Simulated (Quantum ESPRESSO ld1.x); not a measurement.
Valence configurations of the uranium ion U3+ (all share [Rn]). All-electron calculation, Dirac Kohn-Sham, LDA (Slater exchange, Perdew-Zunger correlation), spin-unpolarised, spherical densities, point nucleus; open shells are shared between the two j in proportion to 2j + 1. Program: ld1.x of Quantum ESPRESSO 7.5. Energies are relative to 5f3; eigenvalues in eV.

valence,E (eV),e(5f5/2),e(5f7/2),e(6d3/2),e(6d5/2),e(7p1/2)
5f3,0.000,-26.260,-25.381,-,-,-
5f2.5 6d0.5,1.920,-28.008,-27.093,-23.660,-22.791,-
5f2.5 7s0.5,2.272,-28.892,-27.971,-,-,-
5f2 6d1,4.359,-29.822,-28.869,-24.400,-23.491,-
5f2 7s1,5.368,-31.634,-30.671,-,-,-
5f1 6d2,10.937,-33.618,-32.590,-25.856,-24.860,-
5f2 7p1,11.550,-32.814,-31.846,-,-,-19.839

NIST lists [Rn] 5f3 as the ground configuration; this level of theory agrees among the configurations tried. The energies are those of spherical spin-averaged densities, not of single terms.

Cost: 7 timed runs behind this took 1.2 to 1.7 s of wall time each (median 1.3 s), on one thread (processor not recorded).
